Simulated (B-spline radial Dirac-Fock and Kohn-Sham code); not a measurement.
# Scattering functions of Bk⁴³⁺

System: the Bk⁴³⁺ ion, [Kr] 4d10 4f8.

Input of the calculation (task.json; shells as n, l, electrons):

```json
{"items": [{
  "Z": 97,
  "q": 43,
  "cfg": [[1, 0, 2], [2, 0, 2], [2, 1, 6], [3, 0, 2], [3, 1, 6], [3, 2, 10], [4, 0, 2], [4, 1, 6], [4, 2, 10], [4, 3, 8]],
  "A": 247,
  "rrms": 5.8153,
  "do": ["scatter"],
  "s": [0.0, 0.04, 0.06, 0.07, 0.09, 0.11, 0.14, 0.18, 0.22, 0.28, 0.35, 0.43, 0.55, 0.68, 0.86, 1.08, 1.35, 1.7, 2.13, 2.68, 3.36, 4.21, 5.29],
  "pz": [0, 0.1, 0.14, 0.19, 0.26, 0.37, 0.51, 0.7, 0.97, 1.3, 1.9, 2.6, 3.6, 4.9, 6.8, 9.4, 13.0, 18.0, 25.0, 35.0, 48.0],
  "hv_scatter": [1000, 5000, 17479.3, 30000, 50000, 200000, 500000, 1000000]
}]}
```

Launch: `python xray_run.py task.json out`

Method: Dirac-Fock densities. Computed with a radial atomic solver. f₀ is the Fourier transform of the spherical electron density, S the Waller-Hartree incoherent function, and s = sin θ/λ.

| s (Å⁻¹) | f₀ | S |
| --- | --- | --- |
| 0 | 54.000 | 0.000 |
| 0.04 | 53.964 | 0.026 |
| 0.06 | 53.919 | 0.059 |
| 0.07 | 53.889 | 0.081 |
| 0.09 | 53.817 | 0.133 |
| 0.11 | 53.727 | 0.198 |
| 0.14 | 53.559 | 0.320 |
| 0.18 | 53.274 | 0.527 |
| 0.22 | 52.920 | 0.781 |
| 0.28 | 52.267 | 1.250 |
| 0.35 | 51.329 | 1.917 |
| 0.43 | 50.043 | 2.820 |
| 0.55 | 47.749 | 4.403 |
| 0.68 | 44.881 | 6.332 |
| 0.86 | 40.520 | 9.180 |
| 1.08 | 35.066 | 12.650 |
| 1.35 | 28.930 | 16.589 |
| 1.7 | 22.718 | 21.050 |
| 2.13 | 17.882 | 25.736 |
| 2.68 | 14.550 | 30.728 |
| 3.36 | 11.907 | 35.422 |
| 4.21 | 9.063 | 39.481 |
| 5.29 | 6.514 | 42.985 |

f₀ starts at the number of electrons, 54, and has fallen to half at s ≈ 1.46 Å⁻¹. The sum of ⟨r²⟩ over the electrons is 3.072 bohr².
